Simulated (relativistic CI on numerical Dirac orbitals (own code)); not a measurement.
**Radial parameters of Rg91+**

These numbers are calculated, not measured: Dirac-Coulomb-Breit CI, orbitals from a KLI potential per configuration, model QED, unscaled Slater integrals (own radial code, finite nucleus).

Slater integrals F^k, G^k are unscaled and averaged over j, outside the closed core [Ne]; ζ comes from projecting the Hamiltonian with its Breit term on Σ l·s of the shell.

- 3s2 3p6 3d2: F^2(3d,3d) = 1.0044e+06, F^4(3d,3d) = 648940, ζ(3d) = 1.6003e+06 cm⁻¹; <r>(3d) = 0.1016, <r^2>(3d) = 0.01195 (bohr units).
- 3s2 3p5 3d3: ζ(3p) = 1.4742e+07, F^2(3d,3d) = 1.0039e+06, F^4(3d,3d) = 648600, F^2(3p,3d) = 877840, G^1(3p,3d) = 933640, G^3(3p,3d) = 619480, ζ(3d) = 1.5939e+06 cm⁻¹; <r>(3p) = 0.1095, <r^2>(3p) = 0.01412, <r>(3d) = 0.1017, <r^2>(3d) = 0.01196 (bohr units).
- 3s 3p6 3d3: F^2(3d,3d) = 1.0039e+06, F^4(3d,3d) = 648590, G^2(3s,3d) = 800170, ζ(3d) = 1.5998e+06 cm⁻¹; <r>(3s) = 0.1042, <r^2>(3s) = 0.01259, <r>(3d) = 0.1017, <r^2>(3d) = 0.01196 (bohr units).

(1) Give the Racah parameters of the d shell in 3s2 3p6 3d2.

Averages of the first 10 configurations, taken without configuration mixing, which lowers the lowest level and can move excited configurations by several eV; other configurations of the list can lie among them:

| Configuration | Parity | States | Average energy above the lowest level (eV) |
| --- | --- | --- | --- |
| 3s2 3p6 3d2 | even | 45 | 606.0 |
| 3s2 3p5 3d3 | odd | 720 | 2306.1 |
| 3s 3p6 3d3 | even | 240 | 4561.3 |
| 3s2 3p6 3d 4s | even | 20 | 5345.1 |
| 3s2 3p6 3d 4p | odd | 60 | 6219.7 |
| 3s2 3p6 3d 4d | even | 100 | 6903.9 |
| 3s2 3p5 3d2 4s | odd | 540 | 7030.7 |
| 3s2 3p6 3d 4f | odd | 140 | 7207.1 |
| 3s2 3p6 4s2 | even | 1 | 10144.8 |
| 3s2 3p5 3d2 4p | even | 1620 | 7905.8 |

Answers

(1) B = F²/49 − 5F⁴/441 = 13140 cm⁻¹ and C = 35F⁴/441 = 51503 cm⁻¹.

Cost: the calculation behind this took 1.5 s (wall time) on one thread of Arm Neoverse N1. The host was shared, so the time is rough.
